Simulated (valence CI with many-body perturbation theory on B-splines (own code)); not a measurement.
## Sensitivity of CI+MBPT for Ra XVI

Computed by relativistic CI+MBPT: five valence electrons over a frozen Dirac-Fock core [Xe] 4f14, a basis of 6 s, 6 p, 5 d, 5 f, 1 g functions for each j, with the one-electron correlation potential Σ1, the two-electron term Σ2, the three-electron term Σ3, Breit, model QED; selected CI, second order for the rest, scaled by the run's own slope (own B-spline code, finite nucleus).

No measured levels were compared; by estimate terms of the open shell hold to 2 to 4 % of their energy, and close levels can change places. Only levels of the ground parity were solved; by the run's estimate the other parity begins above the list, which can be wrong where configurations are misplaced.

The reference run has the lowest level (5d3/2^4 5d5/2) J=5/2 and an ionisation energy of 324.662 eV. Its largest variational space holds 10000 state functions.

Levels are named by their leading jj configuration (3d3/2^4 stands for four electrons in 3d with j = 3/2), which in mixed levels can hold well under half, so a name can repeat and another be missing. Letters in brackets count levels of one name in rising energy.

Changed runs:
A. screening of Σ1 on → off
B. box radius (bohr) 11.778 → 5.44
C. lowest core n in screening and Σ2 4 → 1; orbitals per symmetry with explicit Σ2 and valence Breit (the others get mean screening factors) 5 → 4
D. logarithmic knot step 0.27 → 1.1 (bad on purpose)

Excitation energies of the reference run in cm⁻¹, and shifts in cm⁻¹:

| Level | Reference | A | B | C | D |
| --- | --- | --- | --- | --- | --- |
| (5d3/2^3 5d5/2^2) J=5/2 [a] | 36489 | +276 | +0.4 | -3.7 | +8133 |
| (5d3/2^3 5d5/2^2) J=7/2 [a] | 55270 | +285 | +1.0 | -3.8 | +7973 |
| (5d3/2^3 5d5/2^2) J=3/2 [a] | 57113 | +284 | +1.0 | +9.2 | +8158 |
| (5d3/2^3 5d5/2^2) J=11/2 | 59500 | +294 | +1.0 | +9.0 | +8346 |
| (5d3/2^3 5d5/2^2) J=9/2 | 64500 | +307 | +1.3 | -8.0 | +8548 |
| (5d3/2^3 5d5/2^2) J=5/2 [b] | 67284 | +331 | +1.4 | -9.4 | +8987 |
| (5d3/2^3 5d5/2^2) J=1/2 | 70439 | +331 | +1.3 | +8.2 | +9353 |
| (5d3/2^3 5d5/2^2) J=7/2 [b] | 76444 | +297 | +1.6 | +1.3 | +8099 |
| (5d3/2^2 5d5/2^3) J=5/2 [a] | 92297 | +555 | +1.0 | +19 | +16095 |
| (5d3/2^3 5d5/2^2) J=3/2 [b] | 94935 | +363 | +1.7 | +36 | +10266 |
| (5d3/2^2 5d5/2^3) J=7/2 [a] | 101942 | +608 | +1.4 | -0.4 | +17058 |
| (5d3/2^2 5d5/2^3) J=11/2 | 105028 | +616 | +1.3 | +15 | +17301 |
| Ionisation energy (eV) | 324.662 | +0.227 | +0.0016 | +0.0021 | +3.413 |

Timing: 5 timed runs behind this took 2.2 to 4.4 min of wall time each (median 2.9 min), on one thread of Arm Neoverse N1. The hosts were shared, so the times are rough.
